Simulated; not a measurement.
Relaxation of Cr(NMe3)2Cl3 (C₆H₁₈Cl₃CrN₂) with UKS r2SCAN-D4/def2-SVP.

```sh
$ dft run in.yaml --threads 2 --pin off --events-out ev --progress --plain --max-ram 20480MiB --backend cuda --devices 0, --max-vram 18GiB
```

```yaml
crystal:
  periodic: [false, false, false]
  atoms:
    - {symbol: Cr, position_ang: [-0.002480, -0.005160, 0.000690]}
    - {symbol: N, position_ang: [0.010900, 0.049840, 2.195310]}
    - {symbol: C, position_ang: [0.689070, 1.267790, 2.647440]}
    - {symbol: C, position_ang: [-1.369590, 0.048010, 2.687170]}
    - {symbol: C, position_ang: [0.704970, -1.101820, 2.782340]}
    - {symbol: H, position_ang: [0.723590, 1.310860, 3.742700]}
    - {symbol: H, position_ang: [0.163210, 2.147640, 2.277960]}
    - {symbol: H, position_ang: [1.708460, 1.276780, 2.259600]}
    - {symbol: H, position_ang: [-1.903890, 0.917400, 2.305000]}
    - {symbol: H, position_ang: [-1.872930, -0.855920, 2.341930]}
    - {symbol: H, position_ang: [-1.392590, 0.072250, 3.783410]}
    - {symbol: H, position_ang: [0.221400, -2.023540, 2.462860]}
    - {symbol: H, position_ang: [1.738670, -1.120350, 2.440900]}
    - {symbol: H, position_ang: [0.688080, -1.046250, 3.876850]}
    - {symbol: N, position_ang: [-0.030960, -0.019720, -2.195720]}
    - {symbol: C, position_ang: [0.691030, 1.155630, -2.690770]}
    - {symbol: C, position_ang: [0.605690, -1.216280, -2.757330]}
    - {symbol: C, position_ang: [-1.416550, 0.023170, -2.670930]}
    - {symbol: H, position_ang: [0.703830, 1.171810, -3.787220]}
    - {symbol: H, position_ang: [1.718070, 1.127030, -2.324800]}
    - {symbol: H, position_ang: [0.213100, 2.066560, -2.331270]}
    - {symbol: H, position_ang: [1.639960, -1.273480, -2.421660]}
    - {symbol: H, position_ang: [0.082890, -2.106480, -2.411230]}
    - {symbol: H, position_ang: [0.582950, -1.188180, -3.852660]}
    - {symbol: H, position_ang: [-1.955790, -0.843280, -2.285880]}
    - {symbol: H, position_ang: [-1.906220, 0.929560, -2.316200]}
    - {symbol: H, position_ang: [-1.453060, 0.007840, -3.766950]}
    - {symbol: Cl, position_ang: [2.186260, -0.525580, -0.019200]}
    - {symbol: Cl, position_ang: [-1.090640, 1.903700, -0.019750]}
    - {symbol: Cl, position_ang: [-0.677420, -2.149820, 0.047400]}
basis:
  gaussian: {orbitals: def2-SVP}
magnetization: {spin_polarized: true, initial_magnetization: 3}
hamiltonian: {xc: r2scan, dispersion: d4}
scf: {lower_state_search: "off"}
output: {orbitals: {seedname: orbitals}}
relax: {f_tol: 0.03, max_steps: 70}
```

It took 83 s on 2 threads of AMD EPYC 7R13 on a shared host and a share (18 GiB) of an NVIDIA H100 80GB HBM3, peak host memory 1 GiB.

Positions (Å) and forces (eV/Å) at steps 1, 2, 3, 4, 7, 10, 12, 13, 15 of 17:

```xyz
30
step=1 energy=-75460.8210 eV
Cr   -0.002   -0.005    0.001    0.619   -1.084    0.005
N     0.011    0.050    2.195   -0.002    0.005   -0.009
C     0.689    1.268    2.647    0.099    0.254   -0.127
C    -1.370    0.048    2.687   -0.277    0.023   -0.117
C     0.705   -1.102    2.782    0.178   -0.297   -0.056
H     0.724    1.311    3.743   -0.007   -0.081    0.314
H     0.163    2.148    2.278   -0.141    0.197   -0.117
H     1.708    1.277    2.260    0.289   -0.025   -0.126
H    -1.904    0.917    2.305   -0.110    0.225   -0.122
H    -1.873   -0.856    2.342   -0.116   -0.260   -0.117
H    -1.393    0.072    3.783    0.082   -0.014    0.310
H     0.221   -2.024    2.463   -0.121   -0.221   -0.097
H     1.739   -1.120    2.441    0.244    0.000   -0.096
H     0.688   -1.046    3.877   -0.082    0.140    0.323
N    -0.031   -0.020   -2.196   -0.002    0.011    0.013
C     0.691    1.156   -2.691    0.122    0.249    0.116
C     0.606   -1.216   -2.757    0.162   -0.306    0.067
C    -1.417    0.023   -2.671   -0.272    0.039    0.124
H     0.704    1.172   -3.787   -0.026   -0.081   -0.313
H     1.718    1.127   -2.325    0.281   -0.032    0.122
H     0.213    2.067   -2.331   -0.137    0.212    0.118
H     1.640   -1.273   -2.422    0.246   -0.008    0.098
H     0.083   -2.106   -2.411   -0.127   -0.207    0.097
H     0.583   -1.188   -3.853   -0.073    0.138   -0.331
H    -1.956   -0.843   -2.286   -0.129   -0.258    0.128
H    -1.906    0.930   -2.316   -0.096    0.223    0.113
H    -1.453    0.008   -3.767    0.078   -0.040   -0.310
Cl    2.186   -0.526   -0.019    0.187    0.329    0.000
Cl   -1.091    1.904   -0.020   -0.487    0.855   -0.009
Cl   -0.677   -2.150    0.047   -0.381    0.013    0.000
30
step=2 energy=-75460.9747 eV
Cr    0.007   -0.019    0.001    0.280   -0.487    0.002
N     0.020    0.037    2.196   -0.019    0.017   -0.237
C     0.705    1.266    2.628    0.074    0.139    0.053
C    -1.376    0.040    2.666   -0.157    0.008    0.065
C     0.712   -1.120    2.791    0.069   -0.121   -0.036
H     0.742    1.309    3.730    0.000   -0.018    0.090
H     0.174    2.145    2.250   -0.042    0.021   -0.039
H     1.729    1.265    2.233    0.052   -0.019   -0.035
H    -1.902    0.917    2.274    0.003    0.048   -0.040
H    -1.877   -0.869    2.311   -0.011   -0.047   -0.031
H    -1.402    0.062    3.769    0.018   -0.001    0.089
H     0.225   -2.047    2.472   -0.067   -0.065   -0.040
H     1.754   -1.140    2.455    0.084    0.025   -0.040
H     0.678   -1.042    3.891   -0.010    0.013    0.070
N    -0.023   -0.034   -2.196   -0.010    0.028    0.239
C     0.701    1.157   -2.671    0.074    0.138   -0.067
C     0.618   -1.232   -2.766    0.072   -0.120    0.042
C    -1.423    0.008   -2.649   -0.158    0.006   -0.054
H     0.714    1.175   -3.774   -0.009   -0.017   -0.091
H     1.732    1.124   -2.299    0.046   -0.014    0.029
H     0.213    2.066   -2.301   -0.043    0.023    0.039
H     1.659   -1.288   -2.433    0.090    0.025    0.040
H     0.093   -2.129   -2.424   -0.065   -0.058    0.040
H     0.582   -1.178   -3.868   -0.005    0.015   -0.071
H    -1.956   -0.866   -2.254   -0.010   -0.053    0.039
H    -1.909    0.920   -2.287    0.003    0.047    0.038
H    -1.463   -0.012   -3.752    0.016   -0.012   -0.088
Cl    2.249   -0.343   -0.019   -0.105    0.022    0.010
Cl   -1.108    1.937   -0.020   -0.199    0.350   -0.004
Cl   -0.867   -2.107    0.046    0.031    0.109   -0.014
30
step=3 energy=-75460.9939 eV
Cr    0.001   -0.004    0.000   -0.007    0.026   -0.002
N     0.012    0.044    2.183    0.031   -0.054   -0.166
C     0.716    1.261    2.635    0.026    0.049    0.052
C    -1.381    0.047    2.674   -0.053    0.013    0.050
C     0.708   -1.139    2.733    0.017   -0.051    0.106
H     0.767    1.277    3.741   -0.005   -0.006   -0.035
H     0.184    2.152    2.279   -0.004   -0.026   -0.013
H     1.736    1.258    2.224   -0.030   -0.004    0.014
H    -1.903    0.939    2.304    0.028   -0.012   -0.011
H    -1.892   -0.853    2.304    0.017    0.024    0.011
H    -1.388    0.046    3.781    0.007   -0.002   -0.035
H     0.205   -2.053    2.392    0.008    0.041    0.021
H     1.747   -1.153    2.378   -0.035    0.012    0.018
H     0.689   -1.089    3.838    0.007   -0.018   -0.036
N    -0.025   -0.022   -2.184    0.026   -0.052    0.169
C     0.697    1.165   -2.685    0.014    0.046   -0.049
C     0.636   -1.238   -2.707    0.039   -0.042   -0.109
C    -1.425   -0.005   -2.651   -0.061    0.001   -0.056
H     0.714    1.155   -3.791   -0.004   -0.006    0.035
H     1.727    1.146   -2.302   -0.027   -0.003   -0.012
H     0.196    2.078   -2.334   -0.006   -0.028    0.012
H     1.675   -1.272   -2.355   -0.037    0.014   -0.022
H     0.107   -2.129   -2.344    0.009    0.038   -0.020
H     0.614   -1.213   -3.814    0.011   -0.015    0.037
H    -1.952   -0.875   -2.233    0.021    0.029   -0.015
H    -1.918    0.915   -2.313    0.025   -0.012    0.012
H    -1.452   -0.056   -3.757    0.008    0.000    0.038
Cl    2.241   -0.298   -0.014   -0.015    0.017   -0.008
Cl   -1.134    1.987   -0.021    0.001   -0.001    0.001
Cl   -0.901   -2.073    0.038   -0.012    0.021    0.012
30
step=4 energy=-75460.9976 eV
Cr    0.001   -0.002    0.000    0.021   -0.033    0.000
N     0.017    0.038    2.180    0.003   -0.005   -0.043
C     0.719    1.258    2.630    0.028    0.031    0.033
C    -1.378    0.051    2.668   -0.041    0.003    0.033
C     0.706   -1.143    2.748    0.005   -0.016    0.009
H     0.759    1.281    3.735   -0.005   -0.003   -0.025
H     0.189    2.145    2.261    0.004   -0.015   -0.002
H     1.741    1.250    2.227   -0.014    0.001    0.008
H    -1.893    0.943    2.286    0.012   -0.012    0.000
H    -1.892   -0.850    2.305    0.005    0.013    0.006
H    -1.388    0.062    3.774    0.005    0.001   -0.024
H     0.201   -2.058    2.413    0.001    0.017    0.007
H     1.746   -1.162    2.401   -0.011    0.006    0.003
H     0.680   -1.083    3.853    0.000    0.000   -0.025
N    -0.021   -0.030   -2.180    0.003   -0.004    0.043
C     0.691    1.165   -2.678    0.018    0.035   -0.032
C     0.641   -1.237   -2.723    0.012   -0.012   -0.008
C    -1.423   -0.010   -2.645   -0.043   -0.010   -0.033
H     0.699    1.163   -3.785   -0.004   -0.003    0.024
H     1.724    1.147   -2.304   -0.012    0.002   -0.007
H     0.188    2.071   -2.315    0.004   -0.016    0.000
H     1.681   -1.271   -2.378   -0.014    0.008   -0.007
H     0.117   -2.133   -2.367    0.001    0.013   -0.003
H     0.613   -1.202   -3.829    0.000    0.001    0.026
H    -1.948   -0.884   -2.235    0.007    0.014   -0.008
H    -1.915    0.907   -2.295    0.011   -0.011    0.003
H    -1.452   -0.048   -3.751    0.005    0.003    0.026
Cl    2.238   -0.293   -0.016   -0.003   -0.007    0.004
Cl   -1.135    1.991   -0.020   -0.001   -0.001   -0.001
Cl   -0.906   -2.066    0.042    0.004   -0.001   -0.007
30
step=7 energy=-75460.9984 eV
Cr    0.005   -0.010    0.000   -0.002    0.008    0.000
N     0.017    0.037    2.176    0.001   -0.001    0.007
C     0.725    1.255    2.627   -0.004   -0.006   -0.006
C    -1.379    0.060    2.666    0.007    0.001   -0.005
C     0.699   -1.145    2.749   -0.002    0.004   -0.004
H     0.753    1.282    3.732    0.000    0.002    0.003
H     0.203    2.143    2.248    0.000    0.003    0.000
H     1.750    1.238    2.234    0.001   -0.001    0.000
H    -1.888    0.952    2.281   -0.002    0.002    0.000
H    -1.898   -0.840    2.307   -0.001   -0.001   -0.001
H    -1.386    0.073    3.771   -0.001    0.000    0.003
H     0.187   -2.057    2.419    0.000   -0.002    0.000
H     1.738   -1.171    2.400    0.001   -0.002   -0.001
H     0.675   -1.080    3.852    0.001    0.000    0.003
N    -0.021   -0.030   -2.176    0.000   -0.001   -0.005
C     0.684    1.171   -2.676   -0.004   -0.005    0.004
C     0.647   -1.233   -2.723   -0.001    0.003    0.001
C    -1.424   -0.016   -2.642    0.006    0.000    0.003
H     0.687    1.168   -3.781    0.001    0.001   -0.003
H     1.719    1.157   -2.307    0.001    0.000    0.001
H     0.178    2.072   -2.309   -0.001    0.002   -0.001
H     1.689   -1.258   -2.384    0.001   -0.001   -0.001
H     0.130   -2.131   -2.365    0.001   -0.001    0.001
H     0.613   -1.196   -3.828   -0.001    0.000   -0.003
H    -1.943   -0.897   -2.241    0.001   -0.001    0.000
H    -1.920    0.894   -2.284   -0.002    0.001    0.000
H    -1.450   -0.044   -3.747   -0.001    0.001   -0.003
Cl    2.242   -0.306   -0.015    0.002   -0.001    0.002
Cl   -1.134    1.984   -0.022    0.000   -0.005    0.004
Cl   -0.902   -2.073    0.039   -0.001    0.000    0.003
30
step=10 energy=-75460.9985 eV
Cr    0.005   -0.009    0.000    0.005   -0.001    0.000
N     0.017    0.037    2.176    0.000    0.001   -0.003
C     0.729    1.253    2.625    0.000    0.001    0.000
C    -1.378    0.065    2.668   -0.001   -0.001    0.002
C     0.695   -1.147    2.749    0.001   -0.001    0.002
H     0.754    1.285    3.730    0.001    0.000   -0.001
H     0.215    2.142    2.241    0.000   -0.001    0.000
H     1.756    1.229    2.236    0.000    0.001    0.001
H    -1.883    0.962    2.289    0.001   -0.001    0.000
H    -1.902   -0.830    2.304    0.000    0.001    0.001
H    -1.384    0.072    3.773    0.000    0.000   -0.001
H     0.176   -2.057    2.425    0.000    0.001    0.000
H     1.732   -1.182    2.394   -0.001    0.001    0.001
H     0.678   -1.079    3.852    0.000   -0.001   -0.002
N    -0.020   -0.030   -2.177    0.000    0.001    0.002
C     0.681    1.173   -2.675    0.001    0.000    0.001
C     0.652   -1.230   -2.724    0.001   -0.001   -0.001
C    -1.423   -0.021   -2.644   -0.001    0.001   -0.001
H     0.691    1.169   -3.780    0.000    0.001    0.001
H     1.713    1.166   -2.299    0.000    0.000   -0.001
H     0.168    2.073   -2.313    0.000   -0.001    0.000
H     1.696   -1.248   -2.391   -0.001    0.000    0.000
H     0.144   -2.131   -2.359    0.000    0.001    0.000
H     0.611   -1.198   -3.828    0.000    0.000    0.002
H    -1.937   -0.907   -2.248   -0.001    0.001   -0.001
H    -1.925    0.885   -2.281    0.001   -0.001   -0.001
H    -1.448   -0.043   -3.749    0.000   -0.001    0.001
Cl    2.241   -0.311   -0.014    0.001   -0.002   -0.002
Cl   -1.143    1.979   -0.020   -0.004   -0.001   -0.001
Cl   -0.908   -2.070    0.039   -0.001    0.003    0.000
30
step=12 energy=-75460.9933 eV rejected
Cr    0.009   -0.009    0.000   -0.088   -0.010    0.002
N     0.021    0.037    2.178   -0.012    0.021    0.003
C     0.765    1.244    2.593    0.046    0.080    0.042
C    -1.363    0.100    2.698   -0.143    0.012    0.064
C     0.679   -1.159    2.750    0.059   -0.098   -0.007
H     0.772    1.327    3.699   -0.001   -0.025   -0.081
H     0.285    2.136    2.166    0.008   -0.058    0.007
H     1.800    1.172    2.227   -0.043    0.000    0.012
H    -1.837    1.040    2.380    0.058   -0.119    0.015
H    -1.938   -0.749    2.295    0.070    0.085    0.042
H    -1.351    0.044    3.805    0.031    0.009   -0.100
H     0.103   -2.055    2.475    0.043    0.073    0.013
H     1.697   -1.251    2.345   -0.102    0.027    0.058
H     0.719   -1.064    3.854   -0.018   -0.007   -0.077
N    -0.014   -0.029   -2.179    0.022    0.012    0.009
C     0.667    1.197   -2.647    0.053    0.116   -0.029
C     0.689   -1.211   -2.726    0.076   -0.109    0.011
C    -1.408   -0.046   -2.673   -0.127    0.014   -0.072
H     0.750    1.188   -3.753   -0.031    0.001    0.120
H     1.678    1.242   -2.208   -0.106   -0.033   -0.047
H     0.090    2.078   -2.327    0.060   -0.086   -0.013
H     1.752   -1.168   -2.449   -0.113   -0.011   -0.027
H     0.247   -2.127   -2.303    0.033    0.113   -0.060
H     0.587   -1.220   -3.830    0.013    0.006    0.100
H    -1.902   -0.964   -2.324    0.037    0.059   -0.006
H    -1.950    0.827   -2.284    0.041   -0.065   -0.017
H    -1.414   -0.023   -3.781    0.037   -0.012    0.072
Cl    2.242   -0.415   -0.009    0.001    0.037   -0.020
Cl   -1.342    1.857   -0.013    0.092   -0.095   -0.017
Cl   -1.031   -2.001    0.040    0.005    0.064    0.002
30
step=13 energy=-75460.9992 eV
Cr    0.006   -0.009    0.000   -0.004    0.005    0.000
N     0.018    0.037    2.177   -0.004    0.005    0.003
C     0.741    1.250    2.614    0.013    0.025    0.015
C    -1.373    0.076    2.678   -0.039    0.004    0.023
C     0.691   -1.151    2.749    0.014   -0.022   -0.005
H     0.761    1.300    3.719   -0.001   -0.008   -0.019
H     0.237    2.140    2.215    0.000   -0.013   -0.001
H     1.770    1.211    2.231   -0.007   -0.001    0.001
H    -1.868    0.987    2.320    0.012   -0.025    0.001
H    -1.914   -0.804    2.302    0.015    0.016    0.006
H    -1.372    0.062    3.785    0.014    0.002   -0.022
H     0.153   -2.057    2.441    0.005    0.011    0.000
H     1.722   -1.204    2.378   -0.018    0.007    0.012
H     0.692   -1.074    3.853   -0.006    0.001   -0.016
N    -0.018   -0.030   -2.177    0.006    0.005    0.001
C     0.677    1.181   -2.664    0.015    0.029   -0.011
C     0.664   -1.224   -2.725    0.019   -0.023    0.005
C    -1.418   -0.028   -2.655   -0.038    0.003   -0.026
H     0.711    1.176   -3.770   -0.009   -0.002    0.026
H     1.702    1.190   -2.268   -0.019   -0.009   -0.008
H     0.143    2.075   -2.316    0.010   -0.017    0.001
H     1.714   -1.222   -2.409   -0.018   -0.001   -0.004
H     0.177   -2.130   -2.341    0.002    0.020   -0.010
H     0.603   -1.205   -3.829    0.001    0.003    0.019
H    -1.926   -0.925   -2.274    0.007    0.012    0.001
H    -1.933    0.867   -2.283    0.010   -0.015   -0.002
H    -1.436   -0.036   -3.761    0.014   -0.004    0.018
Cl    2.242   -0.345   -0.013    0.013   -0.012   -0.005
Cl   -1.212    1.936   -0.018   -0.008   -0.015   -0.005
Cl   -0.954   -2.045    0.040    0.002    0.021   -0.001
30
step=15 energy=-75461.0004 eV
Cr    0.006   -0.010    0.000   -0.014    0.007   -0.002
N     0.019    0.037    2.177   -0.005    0.008    0.005
C     0.746    1.250    2.606    0.018    0.032    0.020
C    -1.369    0.080    2.686   -0.055    0.005    0.029
C     0.690   -1.152    2.748    0.022   -0.032   -0.008
H     0.765    1.308    3.711   -0.001   -0.010   -0.030
H     0.245    2.139    2.201    0.001   -0.020    0.000
H     1.776    1.205    2.224   -0.013   -0.001    0.003
H    -1.862    0.996    2.336    0.020   -0.041    0.004
H    -1.917   -0.795    2.308    0.025    0.028    0.012
H    -1.361    0.060    3.793    0.017    0.003   -0.035
H     0.147   -2.056    2.444    0.010    0.020    0.002
H     1.720   -1.210    2.372   -0.032    0.010    0.019
H     0.698   -1.073    3.852   -0.008   -0.001   -0.025
N    -0.017   -0.030   -2.177    0.012    0.006    0.000
C     0.677    1.184   -2.657    0.023    0.040   -0.014
C     0.669   -1.222   -2.723    0.028   -0.036    0.007
C    -1.414   -0.031   -2.663   -0.052    0.003   -0.034
H     0.720    1.183   -3.763   -0.013   -0.001    0.042
H     1.700    1.198   -2.253   -0.036   -0.013   -0.014
H     0.135    2.075   -2.310    0.017   -0.028   -0.002
H     1.722   -1.213   -2.413   -0.034   -0.002   -0.009
H     0.189   -2.129   -2.333    0.007    0.035   -0.017
H     0.603   -1.208   -3.828    0.002    0.003    0.032
H    -1.922   -0.931   -2.289    0.013    0.021    0.000
H    -1.935    0.860   -2.290    0.014   -0.024   -0.006
H    -1.426   -0.033   -3.769    0.018   -0.004    0.027
Cl    2.243   -0.363   -0.013    0.016   -0.011   -0.003
Cl   -1.257    1.906   -0.017    0.000   -0.029   -0.004
Cl   -0.989   -2.026    0.040    0.002    0.030    0.000
```
